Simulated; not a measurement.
All-electron atom: the mendelevium ion Md8+ in [Rn] 5f7. Method: Dirac Kohn-Sham, LB94 model potential, spin-unpolarised, spherical densities, finite nucleus; open shells fill j = l - 1/2 first; Fermi nuclear charge, rms radius 5.89 fm (estimated from 0.836 A^(1/3) + 0.57 fm); computed with a radial shooting solver on a logarithmic mesh with Libxc functionals.

Unscreened Slater integrals over Kohn-Sham orbitals (cm^-1). Large and small components are both included.

integral,value
"F0(6p3/2,6p3/2)",141700
"F2(6p3/2,6p3/2)",78366
"F0(6p3/2,5f7/2)",163360
"F2(6p3/2,5f7/2)",69152
"G2(6p3/2,5f7/2)",35360
"G4(6p3/2,5f7/2)",28166
"F0(6p3/2,5f5/2)",164050
"F2(6p3/2,5f5/2)",68396
"G2(6p3/2,5f5/2)",33775
"G4(6p3/2,5f5/2)",27109
"F0(6p3/2,6p1/2)",150310
"G2(6p3/2,6p1/2)",75609
"F0(5f7/2,5f7/2)",217650
"F2(5f7/2,5f7/2)",111430
"F4(5f7/2,5f7/2)",74167
"F6(5f7/2,5f7/2)",55015
"F0(5f7/2,5f5/2)",219650
"F2(5f7/2,5f5/2)",112370
"F4(5f7/2,5f5/2)",74787
"G2(5f7/2,5f5/2)",112150
"G4(5f7/2,5f5/2)",74664
"G6(5f7/2,5f5/2)",55389
"F0(5f7/2,6p1/2)",180440
"G4(5f7/2,6p1/2)",41108
"F0(5f5/2,5f5/2)",221710
"F2(5f5/2,5f5/2)",113410
"F4(5f5/2,5f5/2)",75494
"F0(5f5/2,6p1/2)",181400
"G2(5f5/2,6p1/2)",52429
"F0(6p1/2,6p1/2)",161870

Time and hardware: the run behind this took 0.2 s of wall time on one thread (processor not recorded).
